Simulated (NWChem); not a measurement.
CH₃BO; SMILES of its parts B.[C-]#[O+]

```xyz
6

B      0.0000     0.0000    -1.3256
H     -0.2601    -1.1571    -1.6500
H     -0.8720     0.8038    -1.6500
H      1.1321     0.3533    -1.6500
O      0.0000     0.0000     1.3351
C      0.0000     0.0000     0.1865
```
Atoms are numbered in this order, from 1.

Results from NWChem. Pople sets run with spherical d functions. All runs use the structure optimised with PBE-D3(BJ)/def2-SVP. Vertical excitations in the gas phase.

Q: Predict the results for PBE/6-31G*, TDA. Quantities: lowest excitation, singlet (eV); oscillator strength of that lowest state; orbital gap (eV).

A: The lowest excitation, singlet (eV) is 5.68 and the oscillator strength of that lowest state comes out as 0.000. The orbital gap (eV) is 5.67.
